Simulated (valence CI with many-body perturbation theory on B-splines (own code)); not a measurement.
**Th57+: electric-dipole lines**

Level of theory: relativistic CI+MBPT: five valence electrons over a frozen Dirac-Fock core [Ar] 3d10, a basis of 9 s, 9 p, 8 d, 6 f, 3 g, 1 h functions for each j, with the one-electron correlation potential Σ1 (screened to all orders), the two-electron term Σ2, the three-electron term Σ3, Breit, model QED; selected single and double excitations, second order for the rest (own B-spline code, finite nucleus).

No measured spectrum was set against this ion. As an estimate, large intervals hold to a few tenths of a per cent, small ones and those within an open d or f shell to about a per cent. Among the levels kept, up to 350 cm⁻¹ of a level comes from second order outside the variational space, and about a tenth of that is noise between levels of different J, which matters for small intervals.

Lines 51 to 100 of 199 in falling wavelength, among levels below 740.01 eV, chosen from the strongest by gf and those to the six lowest levels. Wavelengths and rates use the calculated energies. Electric multipoles are in the length gauge, E1 and E2 with the static RPA response of the core. Weak lines are less certain than strong ones. Lines between different terms over intervals too small for the method are left out, as are lines whose strength nearly cancels. The highest levels of a list are the least certain.

Levels are named by their leading jj configuration (3d3/2^4 stands for four electrons in 3d with j = 3/2), which in mixed levels can hold well under half, so a name can repeat and another be missing. Letters in brackets count levels of one name in rising energy.

| λ vac (nm) | Upper | Lower | A (s⁻¹) | S (a.u.) |
| --- | --- | --- | --- | --- |
| 7.938 | (4s 4p1/2^2 4p3/2 4d5/2) J=5/2 [b] | (4s^2 4p1/2 4p3/2 4d5/2) J=5/2 [b] | 2.07e+10 | 3.07e-02 |
| 7.851 | (4s 4p1/2 4p3/2^3) J=1/2 | (4s^2 4p3/2^3) J=3/2 | 5.47e+10 | 2.61e-02 |
| 7.840 | (4s 4p1/2^2 4p3/2^2) J=3/2 | (4s^2 4p1/2 4p3/2^2) J=5/2 | 6.84e+10 | 6.51e-02 |
| 7.786 | (4s 4p1/2^2 4p3/2 4d5/2) J=7/2 [a] | (4s^2 4p1/2 4p3/2 4d5/2) J=7/2 [a] | 8.60e+09 | 1.60e-02 |
| 7.785 | (4s 4p1/2 4p3/2^3) J=3/2 [b] | (4s^2 4p3/2^3) J=3/2 | 3.86e+10 | 3.59e-02 |
| 7.783 | (4s 4p1/2^2 4p3/2 4d3/2) J=3/2 [b] | (4s^2 4p1/2 4p3/2 4d3/2) J=1/2 [a] | 9.78e+09 | 9.10e-03 |
| 7.780 | (4s 4p1/2^2 4p3/2 4d3/2) J=3/2 [b] | (4s^2 4p1/2 4p3/2 4d3/2) J=3/2 [a] | 4.89e+09 | 4.55e-03 |
| 7.739 | (4s 4p1/2^2 4p3/2 4d5/2) J=7/2 [b] | (4s^2 4p1/2 4p3/2 4d5/2) J=9/2 | 4.64e+10 | 8.49e-02 |
| 7.727 | (4s 4p1/2^2 4p3/2 4d3/2) J=3/2 [b] | (4s^2 4p1/2 4p3/2 4d3/2) J=5/2 [a] | 3.59e+10 | 3.27e-02 |
| 7.696 | (4s 4p1/2^2 4p3/2 4d3/2) J=5/2 [b] | (4s^2 4p1/2 4p3/2 4d3/2) J=7/2 | 6.57e+10 | 8.87e-02 |
| 7.596 | (4s 4p1/2^2 4p3/2^2) J=1/2 | (4s^2 4p1/2 4p3/2^2) J=3/2 | 2.66e+08 | 1.15e-04 |
| 7.506 | (4s 4p1/2^2 4p3/2^2) J=3/2 | (4s^2 4p1/2 4p3/2^2) J=3/2 | 2.26e+10 | 1.88e-02 |
| 7.444 | (4s 4p1/2^2 4p3/2 4d5/2) J=3/2 [b] | (4s^2 4p1/2 4p3/2 4d5/2) J=5/2 [a] | 1.46e+10 | 1.19e-02 |
| 7.405 | (4s 4p1/2^2 4p3/2 4d3/2) J=5/2 [b] | (4s^2 4p1/2 4p3/2 4d3/2) J=3/2 [a] | 5.72e+09 | 6.88e-03 |
| 7.399 | (4s 4p1/2^2 4p3/2 4d3/2) J=1/2 [b] | (4s^2 4p1/2 4p3/2 4d3/2) J=1/2 [a] | 1.14e+10 | 4.54e-03 |
| 7.396 | (4s 4p1/2^2 4p3/2 4d3/2) J=1/2 [b] | (4s^2 4p1/2 4p3/2 4d3/2) J=3/2 [a] | 5.08e+10 | 2.03e-02 |
| 7.366 | (4s 4p1/2^2 4p3/2 4d5/2) J=7/2 [b] | (4s^2 4p1/2 4p3/2 4d5/2) J=7/2 [a] | 2.11e+10 | 3.34e-02 |
| 7.195 | (4s 4p1/2^2 4p3/2 4d5/2) J=5/2 [b] | (4s^2 4p1/2 4p3/2 4d5/2) J=3/2 [a] | 5.00e+09 | 5.51e-03 |
| 6.624 | (4s 4p1/2^2 4p3/2 4d3/2) J=5/2 [a] | (4s 4p1/2^2 4p3/2^2) J=3/2 | 8.85e+09 | 7.61e-03 |
| 6.594 | (4s 4p1/2^2 4p3/2 4d3/2) J=3/2 [a] | (4s 4p1/2^2 4p3/2^2) J=3/2 | 6.93e+09 | 3.92e-03 |
| 6.582 | (4s 4p1/2^2 4p3/2 4d3/2) J=1/2 [a] | (4s 4p1/2^2 4p3/2^2) J=3/2 | 1.55e+10 | 4.36e-03 |
| 6.580 | (4s^2 4p1/2 4d3/2^2) J=5/2 | (4s^2 4p1/2 4p3/2 4d3/2) J=3/2 [b] | 5.02e+09 | 4.23e-03 |
| 6.525 | (4s 4p1/2^2 4p3/2 4d3/2) J=3/2 [a] | (4s 4p1/2^2 4p3/2^2) J=1/2 | 1.05e+10 | 5.77e-03 |
| 6.513 | (4s 4p1/2^2 4p3/2 4d3/2) J=1/2 [a] | (4s 4p1/2^2 4p3/2^2) J=1/2 | 1.02e+10 | 2.77e-03 |
| 6.487 | (4s^2 4p1/2 4d3/2^2) J=5/2 | (4s^2 4p1/2 4p3/2 4d3/2) J=5/2 [b] | 1.18e+10 | 9.54e-03 |
| 6.325 | (4s^2 4p1/2 4p3/2 4d3/2) J=3/2 [a] | (4s^2 4p1/2 4p3/2^2) J=1/2 | 8.54e+09 | 4.26e-03 |
| 6.323 | (4s^2 4p1/2 4p3/2 4d3/2) J=1/2 [a] | (4s^2 4p1/2 4p3/2^2) J=1/2 | 7.84e+09 | 1.96e-03 |
| 6.075 | (4s^2 4p1/2 4p3/2 4d3/2) J=5/2 [a] | (4s^2 4p1/2 4p3/2^2) J=5/2 | 2.10e+10 | 1.39e-02 |
| 6.043 | (4s^2 4p1/2 4p3/2 4d3/2) J=3/2 [a] | (4s^2 4p1/2 4p3/2^2) J=5/2 | 2.33e+10 | 1.02e-02 |
| 6.007 | (4s 4p1/2^2 4p3/2 4d3/2) J=3/2 [b] | (4s 4p1/2^2 4p3/2^2) J=3/2 | 2.90e+10 | 1.24e-02 |
| 5.950 | (4s 4p1/2^2 4p3/2 4d3/2) J=3/2 [b] | (4s 4p1/2^2 4p3/2^2) J=1/2 | 9.73e+09 | 4.04e-03 |
| 5.920 | (4s 4p1/2^2 4p3/2 4d3/2) J=5/2 [a] | (4s 4p1/2^2 4p3/2^2) J=5/2 | 2.38e+10 | 1.46e-02 |
| 5.896 | (4s 4p1/2^2 4p3/2 4d3/2) J=3/2 [a] | (4s 4p1/2^2 4p3/2^2) J=5/2 | 4.61e+10 | 1.87e-02 |
| 5.886 | (4s^2 4p1/2 4d3/2^2) J=5/2 | (4s^2 4p1/2 4p3/2 4d3/2) J=7/2 | 6.27e+09 | 3.79e-03 |
| 5.876 | (4s^2 4p1/2 4d3/2^2) J=1/2 | (4s^2 4p1/2 4p3/2 4d3/2) J=1/2 [b] | 2.75e+10 | 5.50e-03 |
| 5.872 | (4s^2 4p1/2 4p3/2 4d3/2) J=5/2 [a] | (4s^2 4p1/2 4p3/2^2) J=3/2 | 4.45e+06 | 2.67e-06 |
| 5.862 | (4s^2 4p1/2 4p3/2 4d3/2) J=7/2 | (4s^2 4p1/2 4p3/2^2) J=5/2 | 4.48e+09 | 3.56e-03 |
| 5.845 | (4s^2 4p1/2 4d3/2^2) J=1/2 | (4s^2 4p1/2 4p3/2 4d3/2) J=3/2 [b] | 1.25e+10 | 2.47e-03 |
| 5.842 | (4s^2 4p1/2 4p3/2 4d3/2) J=3/2 [a] | (4s^2 4p1/2 4p3/2^2) J=3/2 | 1.35e+10 | 5.32e-03 |
| 5.840 | (4s^2 4p1/2 4p3/2 4d3/2) J=1/2 [a] | (4s^2 4p1/2 4p3/2^2) J=3/2 | 1.62e+10 | 3.19e-03 |
| 5.833 | (4s^2 4p1/2^2 4d3/2) J=3/2 | (4s^2 4p1/2^2 4p3/2) J=3/2 | 3.98e+10 | 1.56e-02 |
| 5.781 | (4s 4p1/2^2 4p3/2 4d3/2) J=5/2 [b] | (4s 4p1/2^2 4p3/2^2) J=3/2 | 3.46e+09 | 1.98e-03 |
| 5.776 | (4s 4p1/2^2 4p3/2 4d3/2) J=1/2 [b] | (4s 4p1/2^2 4p3/2^2) J=3/2 | 3.19e+10 | 6.06e-03 |
| 5.726 | (4s 4p1/2^2 4p3/2 4d3/2) J=7/2 | (4s 4p1/2^2 4p3/2^2) J=5/2 | 5.78e+09 | 4.29e-03 |
| 5.723 | (4s 4p1/2^2 4p3/2 4d3/2) J=1/2 [b] | (4s 4p1/2^2 4p3/2^2) J=1/2 | 1.49e+10 | 2.76e-03 |
| 5.718 | (4s^2 4p1/2 4d3/2^2) J=3/2 | (4s^2 4p1/2 4p3/2 4d3/2) J=1/2 [b] | 8.92e+09 | 3.29e-03 |
| 5.714 | (4s^2 4p1/2 4d3/2^2) J=5/2 | (4s^2 4p1/2 4p3/2 4d3/2) J=3/2 [a] | 1.78e+10 | 9.86e-03 |
| 5.688 | (4s^2 4p1/2 4d3/2^2) J=3/2 | (4s^2 4p1/2 4p3/2 4d3/2) J=3/2 [b] | 1.40e+10 | 5.08e-03 |
| 5.686 | (4s^2 4p1/2 4d3/2^2) J=5/2 | (4s^2 4p1/2 4p3/2 4d3/2) J=5/2 [a] | 2.08e+10 | 1.13e-02 |
| 5.619 | (4s^2 4p1/2 4d3/2^2) J=3/2 | (4s^2 4p1/2 4p3/2 4d3/2) J=5/2 [b] | 2.08e+10 | 7.27e-03 |

Timing: the run behind this took 4 min (wall time) on one thread of Arm Neoverse V1. The host was shared with other jobs.
